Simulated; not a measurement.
`[CH3][Hf]([F])([F])[Br]` + `COB(N)Br` → `[F][Hf]([F])([Br])[Br]` + `COB(C)N`  (redistribution)

Program: an electronic-structure code. Geometries: PBE0-D4/def2-TZVP. ΔE: electronic, gas phase. CCSD(T)/CBS is the MP2 limit (def2-TZVPP, def2-QZVPP) plus CCSD(T) − MP2 in def2-TZVPP, frozen cores. DFT in def2-TZVPP. def2 core potentials past Kr. For Br, Hf outer-core shells are correlated without core-valence functions, which leaves a few kJ/mol of doubt a bond. Scalar relativity is left out up to krypton. Each species was taken in one conformer, which may not be the lowest.

```csv
level,ΔE (kJ/mol)
PBE,-109.7
MP2/def2-TZVPP,-113.3
CCSD(T)/def2-TZVPP,-113.6
MP2/CBS(def2),-111.5
```

(1) What does CCSD(T)/CBS give? (Estimate.)

Largest T1 diagnostic among the species: 0.014.

## Answers

(1) The calculation gave: -111.8 kJ/mol. The listed levels differ from it by 2.1, -1.5, -1.8, 0.3 kJ/mol.

In def2-TZVPP, CCSD(T) changes the Hartree–Fock value by +11.0 kJ/mol (the triples alone add +0.3 kJ/mol) and MP2 changes it by +11.3 kJ/mol. From PBE to PBE0 (25 % exact exchange), in def2-TZVPP and without D4, ΔE moves by −3.5 kJ/mol.

CCSD(T)/CBS has its own doubt, a few kJ/mol and more with outer-core shells, so smaller differences from it don't rank the levels.

Wall times of runs on species here (5 to 13 atoms): PBE0-D4/def2-TZVPP single point (4 runs), 1.8 to 4.9 s each on 2 to 4 threads; PBE0-D4/def2-TZVP vibrational analysis (3 runs), 1.9 to 2.1 min each on 4 threads. They ran on various AMD EPYC, Arm Neoverse and Intel Xeon processors. The hosts were shared, and the program was a development build.
